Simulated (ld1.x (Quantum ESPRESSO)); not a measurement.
# Configuration tests for Ru (RRKJ)

ld1.x (Quantum ESPRESSO) 7.5 input, shortened:

```
&input
   title='Ru', zed=44., rel=1, dft='PBE', iswitch=3,
   config='[Kr] 4d7.5 4f-2 5s0.5 5p0'
 /
 &inputp
   pseudotype=2, tm=.false., rho0=0.001, lloc=-2, rcloc=3.20,
   nlcc=.true., rcore=0.85
 /
4
5S  1  0   0.50   0.00  3.05  3.05  0.0
5P  2  1   0.00   0.00  4.10  4.10  0.0
4D  3  2   7.50   0.00  1.60  1.60  0.0
4F  4  3  -2.00   0.15  4.25  4.25  0.0
 &test
   configts(1)='4d7.5 5s0.5 5p0'
 /
```

Energies are relative to the spin-unpolarised reference configuration 4d7.5 5s0.5 5p0; without spin polarisation the order of configurations can differ from experiment. The frozen-core shift is the all-electron ΔE with the core orbitals held at their reference shape minus the fully relaxed ΔE.

```tsv
valence configuration	charge	ΔE all-electron (eV)	error AE − PS (meV)	frozen-core shift (meV)
4d7 5s1 5p0	0	0.317	-21	+5.5
4d7 5s0 5p0	+1	7.610	-21	+4.8
4d6 5s0 5p0	+2	25.796	-272	+108
4d5 5s0 5p0	+3	56.419	-992	+512
4d7 5s0 5p1	0	3.779	-26	+5.5
4d6 5s2 5p0	0	2.018	-226	+81
4d4 5s0 5p0	+4	100.931	-2313	+1465
```

Levels in the configuration 4d6 5s0 5p0:

```json
{"level": "4d", "all-electron (eV)": "-24.137", "pseudo (eV)": "-24.591"}
```

Run time: the calculation behind this needed 2.8 s on one thread (processor not recorded).
